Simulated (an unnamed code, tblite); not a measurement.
Cost and result up the ladder for the cluster SiC₄ (5 atoms). Charge 0, multiplicity 1. Geometry: r2SCAN-D4/def2-SVP.

```xyz
5

Si    0.9532    2.4687   -1.2280
C     0.3929    1.0241   -0.5071
C    -0.0254   -0.0620    0.0326
C    -0.4509   -1.1681    0.5814
C    -0.8698   -2.2627    1.1211
```

The unnamed code on 4 threads of Intel Xeon 6975P-C on a shared host; xTB runs through tblite. Times are rough, summed over both states, and most runs start from the orbitals of an earlier one. PBE0-D4/def2-TZVP serves as the yardstick here, not as an exact answer. The other state is a quintet at its own geometry.

The xTB rows come from tblite. HOMO above LUMO, or a gap near zero within one spin, warns that the state may not be the lowest or that an electron is smeared out. The structure comes from a short search, and lower isomers may exist.

Run but left out: HF/STO-3G (singlet: restricted singlet, unstable in another Hartree–Fock run and untested here); HF/def2-TZVP, HF/def2-TZVPP (singlet: restricted singlet, unstable towards broken spin symmetry); MP2/def2-TZVP, MP2/def2-TZVPP (quintet: ⟨S²⟩ 6.18, where a pure state has 6.00).

xTB has no spin-polarisation term.

| level | functions | wall time | quintet − singlet (eV) | difference from PBE0-D4/def2-TZVP (eV) | remarks |
| --- | --- | --- | --- | --- | --- |
| GFN1-xTB | 25 | – | 4.92 | 1.13 | – |
| GFN2-xTB | 25 | – | 4.73 | 0.93 | – |
| LDA (SPW92)/def2-TZVP | 161 | 2.6 s | 4.17 | 0.38 | gap within one spin near zero (quintet) |
| PBE0-D4/def2-TZVP | 161 | 3.1 s | 3.79 | 0.00 | – |
